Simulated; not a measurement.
The silicon ion Si3+, 11 electrons, occupied as [Ne] 3s1 (the NIST ground configuration). Calculated with a radial shooting solver on a logarithmic mesh with Libxc functionals: scalar-relativistic Kohn-Sham, PBE, spin-unpolarised, spherical densities, finite nucleus; Fermi nuclear charge, rms radius 3.1224 fm.

Radial electron density D(r) = 4 pi r^2 rho(r):

r (bohr),D(r) (e/bohr)
0.008171,1.210
0.009213,1.492
0.01039,1.833
0.01162,2.212
0.0131,2.695
0.01477,3.265
0.01665,3.933
0.01863,4.651
0.021,5.527
0.02368,6.512
0.0267,7.601
0.02986,8.698
0.03367,9.935
0.03796,11.20
0.0428,12.44
0.04788,13.52
0.05398,14.52
0.06086,15.28
0.06862,15.74
0.07676,15.82
0.08654,15.53
0.09758,14.86
0.11,13.87
0.1231,12.77
0.1387,11.57
0.1564,10.53
0.1764,9.841
0.1973,9.646
0.2224,9.962
0.2508,10.76
0.2828,11.87
0.3163,12.95
0.3566,13.86
0.4021,14.25
0.4533,13.94
0.5071,12.97
0.5717,11.32
0.6446,9.245
0.7268,7.051
0.8129,5.148
0.9166,3.467
1.033,2.256
1.165,1.495
1.303,1.101
1.469,0.8866
1.657,0.7648
1.868,0.6502
2.089,0.5214
2.356,0.3700
2.656,0.2308
2.995,0.1246
3.35,0.06053
3.777,0.02342
4.258,0.007394
4.801,0.001864
5.37,0.0004117

D(r) has 2 maxima, at r = 0.0749, 0.405 bohr, and minima at 0.196 bohr, inside which lie 2.20 electrons.

The calculation behind this needed 0.07 s of wall time on one thread (processor not recorded).
